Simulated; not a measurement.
Reactions of `[OH][Al]([SH])[Cl]`.

Program: an electronic-structure code. Geometries: PBE0-D4/def2-TZVP. ΔE: electronic, gas phase. CBS: MP2 limit from def2 TZ/QZ plus the TZ coupled-cluster correction, frozen cores. This one scheme is used for every species. Double bonds are as drawn, so ΔE can hold a change between cis and trans. Elements past krypton have def2 core potentials. For Br, W outer-core shells are correlated without core-valence functions, which leaves a few kJ/mol of doubt a bond. Scalar relativity is left out up to krypton. One conformer a species, not always the lowest.

```
                                                                                             reaction  MP2/CBS(def2) (eV)  CCSD(T)/CBS(def2) (eV)
                                              `[OH][Al]([SH])[Cl]` + HBr → `[OH][Al]([Cl])[Br]` + H₂S               -0.49                   -0.47
                                                    `[OH][Al]([SH])[Cl]` + H₂ → `[OH][AlH][Cl]` + H₂S                1.03                    0.94
                                              `[OH][Al]([SH])[Cl]` + H₂S → `[OH][Al]([SH])[SH]` + HCl                0.55                    0.54
                                                    `[OH][Al]([SH])[Cl]` + H₂ → `[OH][AlH][SH]` + HCl                1.60                    1.50
                                              `[OH][Al]([SH])[Cl]` + H₂O → `[OH][Al]([OH])[Cl]` + H₂S               -0.17                   -0.19
                           `[OH][Al]([SH])[Cl]` + `C/N=C(/F)Cl` → `[F][Al]([SH])[Cl]` + `C/N=C(/O)Cl`               -0.84                   -0.79
                                             `[OH][Al]([SH])[Cl]` + NH₃ → `[NH2][Al]([SH])[Cl]` + H₂O                0.45                    0.45
                                            `[OH][Al]([SH])[Cl]` + CH₃OH → `C[O][Al]([OH])[Cl]` + H₂S               -0.17                   -0.18
                                     `[OH][Al]([SH])[Cl]` + silanol → `[OH][Al]([SH])[O][SiH3]` + HCl                0.07                    0.04
`[OH][Al]([SH])[Cl]` + `[CH3][W](=[O])(=[S])[Cl]` → `[CH3][Al]([SH])[Cl]` + `[O]=[W]([OH])(=[S])[Cl]`                0.32                    0.29
```

Largest T1 diagnostic: 0.023, for `[CH3][W](=[O])(=[S])[Cl]`.

Wall times of runs on species here (2 to 10 atoms): PBE0-D4/def2-TZVP relaxation (23 runs), 0.15 to 56 s each on 2 to 4 threads, plus one NVIDIA H100 GPU for one of the runs; PBE0-D4/def2-TZVP vibrational analysis (22 runs), 0.15 s to 3.1 min each on 2 to 4 threads. They ran on various AMD EPYC, Arm Neoverse and Intel Xeon processors (where recorded). Some hosts and some GPUs were shared, and the program was a development build.
